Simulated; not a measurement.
Species: Lv I. Configuration: [Rn] 5f14 6d9.5 7s2 7p4 7d0.5 (fractional occupations, a model configuration).

Calculated with a radial shooting solver on a logarithmic mesh with Libxc functionals: Dirac Kohn-Sham, Wu-Cohen GGA, spin-unpolarised, spherical densities, finite nucleus; open shells fill j = l - 1/2 first; Fermi nuclear charge, rms radius 6.12 fm (estimated from 0.836 A^(1/3) + 0.57 fm).

Energy parts (eV):
| part | energy |
|---|---|
| total | -1421407.25 |
| kinetic | 2119732.99 |
| electron-nucleus | -4019397.21 |
| Hartree | 498761.58 |
| exchange-correlation | -20504.60 |

Orbitals (lengths in bohr, moments of r in powers of bohr; r(max) is where P^2 peaks):
[
 {"orbital": "1s1/2", "occ.": "2", "eigenvalue (eV)": "-210967.6", "r(max)": "0.004764", "<r^4>": "4.952e-08"},
 {"orbital": "2s1/2", "occ.": "2", "eigenvalue (eV)": "-43649.49", "r(max)": "0.03223", "<r^4>": "5.761e-06"},
 {"orbital": "2p1/2", "occ.": "2", "eigenvalue (eV)": "-42727.59", "r(max)": "0.02033", "<r^4>": "2.895e-06"},
 {"orbital": "2p3/2", "occ.": "4", "eigenvalue (eV)": "-29408.92", "r(max)": "0.03314", "<r^4>": "9.979e-06"},
 {"orbital": "3s1/2", "occ.": "2", "eigenvalue (eV)": "-11803.13", "r(max)": "0.09352", "<r^4>": "0.0002102"},
 {"orbital": "3p1/2", "occ.": "2", "eigenvalue (eV)": "-11311.72", "r(max)": "0.08445", "<r^4>": "0.0001661"},
 {"orbital": "3p3/2", "occ.": "4", "eigenvalue (eV)": "-8071.183", "r(max)": "0.1091", "<r^4>": "0.0004037"},
 {"orbital": "3d3/2", "occ.": "4", "eigenvalue (eV)": "-7261.758", "r(max)": "0.08220", "<r^4>": "0.0002407"},
 {"orbital": "3d5/2", "occ.": "6", "eigenvalue (eV)": "-6735.244", "r(max)": "0.08808", "<r^4>": "0.0002987"},
 {"orbital": "4s1/2", "occ.": "2", "eigenvalue (eV)": "-3441.123", "r(max)": "0.2075", "<r^4>": "0.003930"},
 {"orbital": "4p1/2", "occ.": "2", "eigenvalue (eV)": "-3191.031", "r(max)": "0.2012", "<r^4>": "0.003721"},
 {"orbital": "4p3/2", "occ.": "4", "eigenvalue (eV)": "-2256.698", "r(max)": "0.2460", "<r^4>": "0.007929"},
 {"orbital": "4d3/2", "occ.": "4", "eigenvalue (eV)": "-1859.681", "r(max)": "0.2320", "<r^4>": "0.007402"},
 {"orbital": "4d5/2", "occ.": "6", "eigenvalue (eV)": "-1715.195", "r(max)": "0.2432", "<r^4>": "0.008814"},
 {"orbital": "4f5/2", "occ.": "6", "eigenvalue (eV)": "-1195.675", "r(max)": "0.1977", "<r^4>": "0.006997"},
 {"orbital": "4f7/2", "occ.": "8", "eigenvalue (eV)": "-1152.666", "r(max)": "0.2024", "<r^4>": "0.007585"},
 {"orbital": "5s1/2", "occ.": "2", "eigenvalue (eV)": "-933.0123", "r(max)": "0.4116", "<r^4>": "0.05539"},
 {"orbital": "5p1/2", "occ.": "2", "eigenvalue (eV)": "-817.6103", "r(max)": "0.4135", "<r^4>": "0.05921"},
 {"orbital": "5p3/2", "occ.": "4", "eigenvalue (eV)": "-542.8719", "r(max)": "0.4962", "<r^4>": "0.1239"},
 {"orbital": "5d3/2", "occ.": "4", "eigenvalue (eV)": "-372.7467", "r(max)": "0.5097", "<r^4>": "0.1580"},
 {"orbital": "5d5/2", "occ.": "6", "eigenvalue (eV)": "-334.9320", "r(max)": "0.5322", "<r^4>": "0.1891"},
 {"orbital": "6s1/2", "occ.": "2", "eigenvalue (eV)": "-191.9540", "r(max)": "0.8032", "<r^4>": "0.8728"},
 {"orbital": "6p1/2", "occ.": "2", "eigenvalue (eV)": "-147.7969", "r(max)": "0.8354", "<r^4>": "1.103"},
 {"orbital": "5f5/2", "occ.": "6", "eigenvalue (eV)": "-131.8261", "r(max)": "0.5619", "<r^4>": "0.3483"},
 {"orbital": "5f7/2", "occ.": "8", "eigenvalue (eV)": "-123.2916", "r(max)": "0.5736", "<r^4>": "0.3827"},
 {"orbital": "6p3/2", "occ.": "4", "eigenvalue (eV)": "-84.8745", "r(max)": "1.022", "<r^4>": "2.667"},
 {"orbital": "6d3/2", "occ.": "4", "eigenvalue (eV)": "-32.2599", "r(max)": "1.179", "<r^4>": "6.759"},
 {"orbital": "6d5/2", "occ.": "5.5", "eigenvalue (eV)": "-26.6012", "r(max)": "1.246", "<r^4>": "8.942"},
 {"orbital": "7s1/2", "occ.": "2", "eigenvalue (eV)": "-23.6649", "r(max)": "1.741", "<r^4>": "26.84"},
 {"orbital": "7p1/2", "occ.": "2", "eigenvalue (eV)": "-12.9478", "r(max)": "1.965", "<r^4>": "54.93"},
 {"orbital": "7p3/2", "occ.": "2", "eigenvalue (eV)": "-5.9647", "r(max)": "2.637", "<r^4>": "209.4"},
 {"orbital": "7d3/2", "occ.": "0.5", "eigenvalue (eV)": "-0.4251", "r(max)": "13.49", "<r^4>": "65040"}
]

The highest occupied level is 7d3/2 at -0.425 eV. The electron density at the nucleus is 5.047e+07 e/bohr^3. Summed over all electrons, <r^2> = 187.8 bohr^2, which gives a Langevin (diamagnetic) susceptibility term of -149 x 10^-6 cm^3/mol.

Empty levels of this run are not shown, since the potential may be unsettled where no density lies.

Run time: the calculation behind this took 0.45 s of wall time on one thread (processor not recorded).
